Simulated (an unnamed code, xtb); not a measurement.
One start, two levels: Cl2GeH (intended: SMILES [Cl][GeH][Cl]), positions of Ge2 and Cl3 exchanged.

```xyz
4

Cl     1.6131    -1.0451     0.0360
Ge    -1.6379    -0.4824     0.8888
Cl     0.1734     0.5402     0.3096
H     -0.1486     0.9873    -1.2344
```
Charge 0, spin multiplicity 2.

With GFN2-xTB in xtb 6.7.1 the first stationary point (minimum) lies 139.8 kcal/mol below the start; the intended bonds are there; point group Cs.

Q: What does PBE0/def2-TZVP, unrestricted as run in the unnamed code give from the same start?

A: A different structure: the first stationary point (not tested (no Hessian)) lies 123.0 kcal/mol below the start; it ends as a complex of ClH + ClGe (closest contact Cl3···H4 2.4 Å); point group Cs.
Bond lengths (Å): Cl1–H4 1.288, Ge2–Cl3 2.191; closest contact between the pieces: Cl3···H4 2.42.
GFN2-xTB: This xTB method has no spin polarisation; the multiplicity only sets the occupations.
PBE0: <S²> = 0.75.
PBE0: Which piece holds the spin is not read from the run.
PBE0: Distances between the pieces and their soft modes are only loosely converged. Bonds are judged by distance (1.2 times the sum of covalent radii, 1.32 for bridging hydrogen, 1.5 where pieces are held stiffly; atoms across a flat four-ring of two O, N, S or halogen bridges, and doubly bridged s-block atoms, are not joined).
